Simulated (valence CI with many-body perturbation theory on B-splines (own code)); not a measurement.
Results of a calculation; reference values are marked as such.
**Hyperfine factors and g values of No69+**

Method: configuration interaction combined with many-body perturbation theory (CI+MBPT): five valence electrons over a frozen Dirac-Fock core [Ar] 3d10, a basis of 11 s, 11 p, 10 d, 8 f, 5 g, 2 h functions for each j, with the one-electron correlation potential Σ1, the two-electron term Σ2, the three-electron term Σ3, Breit, model QED; selected CI, second order for the rest, scaled by the run's own slope (own B-spline code, finite nucleus).

The last digits are not significant, and no measured levels were compared; by estimate large intervals hold to a few tenths of a per cent, small ones and those within an open d or f shell to about a per cent. Among the levels kept, up to 2200 cm⁻¹ of a level comes from second order outside the variational space, and about a tenth of that is noise between levels of different J, which matters for small intervals.

A/g_I is the dipole constant over the nuclear g factor μ/I (μ in nuclear magnetons, uniformly magnetised nucleus), B/Q the quadrupole constant per barn. Both hold the static response of the core; the bare values leave it out. Large factors of s and p1/2 electrons are usually good to 5 to 10 %; those of open d and f shells near neutrality can be off by tens of per cent, and small factors of p3/2, d and f electrons come from cancelling terms and can be off by a factor of two or in sign, in half-filled shells by more. B is blank for J = 1/2, where it vanishes, and for nearly pure S terms. Energies count from the lowest level.

Levels are named by their leading jj configuration (3d3/2^4 stands for four electrons in 3d with j = 3/2), which in mixed levels can hold well under half, so a name can repeat and another be missing. Letters in brackets count levels of one name in rising energy.

```
                             Level  E (× 10³ cm⁻¹)      g  A/g_I (MHz)  A/g_I bare  B/Q (MHz/b)  B/Q bare
        (4s^2 4p1/2^2 4p3/2) J=3/2            0.00  1.331       205000      197000       457000    447000
        (4s^2 4p1/2^2 4d3/2) J=3/2          2086.4  0.783       109000      110000        85800     85100
        (4s^2 4p1/2^2 4d5/2) J=5/2          3045.4  1.193        40900       41600        68200     67100
        (4s^2 4p1/2 4p3/2^2) J=3/2          4354.3  1.457      -554000     -545000        20200     19700
        (4s^2 4p1/2 4p3/2^2) J=5/2          4418.2  1.187       968000      943000         -803      -744
        (4s^2 4p1/2 4p3/2^2) J=1/2          4507.9  0.649      4020000     3920000                       
        (4s^2 4p1/2^2 4f5/2) J=5/2          5302.1  0.845        21500       24000        11600      9190
        (4s^2 4p1/2^2 4f7/2) J=7/2          5601.2  1.134        12900       14400         4280       242
        (4s 4p1/2^2 4p3/2^2) J=5/2          5818.6  1.458      2210000     2160000        57300     56000
        (4s 4p1/2^2 4p3/2^2) J=1/2          6014.5  2.015     1.00e+07     9800000                       
        (4s 4p1/2^2 4p3/2^2) J=3/2          6028.7  1.177     -1710000    -1670000       -38700    -37900
(4s^2 4p1/2 4p3/2 4d3/2) J=5/2 [a]          6424.3  0.959       725000      708000       -41500    -40000
(4s^2 4p1/2 4p3/2 4d3/2) J=3/2 [a]          6437.0  0.890       687000      672000      -272000   -266000
(4s^2 4p1/2 4p3/2 4d3/2) J=1/2 [a]          6437.2  0.191      1720000     1690000                       
    (4s^2 4p1/2 4p3/2 4d3/2) J=7/2          6494.8  1.011       708000      691000       530000    519000
(4s^2 4p1/2 4p3/2 4d3/2) J=5/2 [b]          6684.8  1.141      -159000     -156000       491000    481000
(4s^2 4p1/2 4p3/2 4d3/2) J=3/2 [b]          6716.6  1.187         5400        4000        38000     36500
(4s^2 4p1/2 4p3/2 4d3/2) J=1/2 [b]          6725.2  1.675      1530000     1490000                       
(4s^2 4p1/2 4p3/2 4d5/2) J=7/2 [a]          7283.8  1.304      -332000     -324000       498000    487000
    (4s^2 4p1/2 4p3/2 4d5/2) J=9/2          7359.6  1.177       537000      524000       520000    508000
(4s^2 4p1/2 4p3/2 4d5/2) J=3/2 [a]          7375.5  1.323      -727000     -708000      -183000   -179000
(4s^2 4p1/2 4p3/2 4d5/2) J=5/2 [a]          7400.1  1.106       792000      774000      -334000   -326000
(4s^2 4p1/2 4p3/2 4d5/2) J=5/2 [b]          7515.7  1.292      -381000     -372000        -6980     -6510
(4s^2 4p1/2 4p3/2 4d5/2) J=7/2 [b]          7538.3  1.134       648000      633000       -37800    -36500
(4s^2 4p1/2 4p3/2 4d5/2) J=3/2 [b]          7571.2  0.936      1270000     1240000        45900     45000
    (4s^2 4p1/2 4p3/2 4d5/2) J=1/2          7587.0  1.216     -1330000    -1290000                       
(4s 4p1/2^2 4p3/2 4d3/2) J=5/2 [a]          7879.4  1.241      1680000     1640000       155000    151000
(4s 4p1/2^2 4p3/2 4d3/2) J=3/2 [a]          7886.4  1.246       826000      804000         7060      6240
(4s 4p1/2^2 4p3/2 4d3/2) J=1/2 [a]          7891.3  2.292      5430000     5280000                       
    (4s 4p1/2^2 4p3/2 4d3/2) J=7/2          7949.8  1.219      1610000     1570000       521000    511000
(4s 4p1/2^2 4p3/2 4d3/2) J=3/2 [b]          8067.1  1.004       830000      810000      -245000   -239000
(4s 4p1/2^2 4p3/2 4d3/2) J=5/2 [b]          8127.8  0.924      -752000     -733000       312000    306000
(4s 4p1/2^2 4p3/2 4d3/2) J=1/2 [b]          8136.6  0.542      1700000     1660000                       
        (4s^2 4p1/2 4d3/2^2) J=5/2          8562.1  0.758       847000      830000        31000     30300
    (4s 4p1/2^2 4p3/2 4d5/2) J=9/2          8722.4  1.332      1240000     1210000       522000    510000
        (4s^2 4p1/2 4d3/2^2) J=1/2          8798.0  0.642      4000000     3910000                       
(4s 4p1/2^2 4p3/2 4d5/2) J=5/2 [a]          8845.2  1.365      1980000     1930000      -264000   -258000
        (4s^2 4p1/2 4d3/2^2) J=3/2          8851.4  0.833      -692000     -671000       -34300    -33600
              (4s^2 4p3/2^3) J=3/2          8871.4  1.294       159000      152000      -459000   -448000
(4s 4p1/2^2 4p3/2 4d5/2) J=7/2 [a]          8905.2  1.258       610000      595000       280000    274000
```

Time and hardware: the calculation behind this took 5.2 min (wall time) on one thread of Arm Neoverse V1. The host was shared with other jobs, which can slow a run.
